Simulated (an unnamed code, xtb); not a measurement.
**Relative energy of two isomers of C2H8Si2**

We compare X, `C1[SiH2]C[SiH2]1`, a singlet, with Y, `C1C[SiH2][SiH2]1`, a singlet. Both are isolated molecules in the gas phase, relaxed with PBE-D3(BJ)/def2-SVP.

X (Å):

```xyz
12

C    -2.0525   -0.3682   -0.2052
C     0.6682   -0.4644   -0.4545
Si   -0.5737   -0.5239    1.0046
Si   -0.7828    0.1591   -1.5411
H    -2.4944   -1.3606   -0.4353
H    -2.8735    0.3289    0.0492
H    -0.5395   -1.7662    1.8585
H    -0.4491    0.6815    1.8987
H     1.5684    0.1721   -0.3577
H     0.9908   -1.4838   -0.7545
H    -0.9297   -0.4914   -2.8935
H    -0.7466    1.6534   -1.7242
```

Y (Å):

```xyz
12

C     0.5311   -1.4006    0.2664
C    -0.1427    0.0006    0.3994
Si   -0.4569    0.3507   -1.4741
Si    1.3253   -1.1765   -1.4800
H    -0.2432   -2.1940    0.1868
H     1.1988   -1.6777    1.1086
H     0.5938    0.7486    0.7646
H    -1.0131    0.0350    1.0870
H    -1.7559   -0.2558   -1.9415
H    -0.3877    1.7775   -1.9527
H     1.4378   -2.3861   -2.3711
H     2.6750   -0.5095   -1.3942
```

Task: Estimate E(Y) − E(X) at the level CCSD(T)/def2-SVP + ΔMP2/def2-TZVPP.

Result: Calculated at CCSD(T)/def2-SVP + ΔMP2/def2-TZVPP: E(Y) − E(X) = +71.1 kJ/mol, so structure X lies lower.

The same difference at several levels:

| level | geometry | E(Y) − E(X) (kJ/mol) | departure from the last row (kJ/mol) | job, with rough time for the two |
| --- | --- | --- | --- | --- |
| GFN2-xTB | GFN2-xTB | +11.2 | −59.9 | optimisation |
| HF/STO-3G | GFN2-xTB | +54.3 | −16.8 | single point, 0.9 s |
| r2SCAN-D4/def2-SVP | GFN2-xTB | +61.8 | −9.3 | single point, 5.5 s |
| PBE-D3(BJ)/def2-SVP | PBE-D3(BJ)/def2-SVP | +51.3 | −19.7 | optimisation, 84 s |
| HF/def2-SVP | PBE-D3(BJ)/def2-SVP | +69.0 | −2.1 | part of the CCSD(T) run |
| MP2/def2-SVP | PBE-D3(BJ)/def2-SVP | +62.9 | −8.2 | part of the CCSD(T) run |
| CCSD(T)/def2-SVP | PBE-D3(BJ)/def2-SVP | +55.4 | −15.7 | single point |
| CCSD(T)/def2-SVP + ΔMP2/def2-TZVPP | PBE-D3(BJ)/def2-SVP | +71.1 |  | single point, 47 s |

As drawn, Y has 1 C–C, 1 Si–Si in place of 2 C–Si.

The levels shown agree on the order. The largest departure from CCSD(T)/def2-SVP + ΔMP2/def2-TZVPP is that of GFN2-xTB, 59.9 kJ/mol. The last row adds to CCSD(T) the change of the MP2 difference between the two basis sets, here +15.7 kJ/mol, a large step that makes the value less sure.

With harmonic frequencies from PBE-D3(BJ)/def2-SVP (ideal gas, rigid rotor, one conformer each, 1000 K, 1 atm): on the last row, ΔE + ΔZPE = +74.3, ΔH = +72.4, ΔG = +77.8 kJ/mol.

The correlated steps freeze 12 core orbitals. Mirror images aren't counted in ΔG. Programs: unnamed code, xtb 6.7.1; the last row on 2 threads of Intel(R) Xeon(R) Processor @ 2.50GHz (Skylake/Cascade Lake) on a shared host.
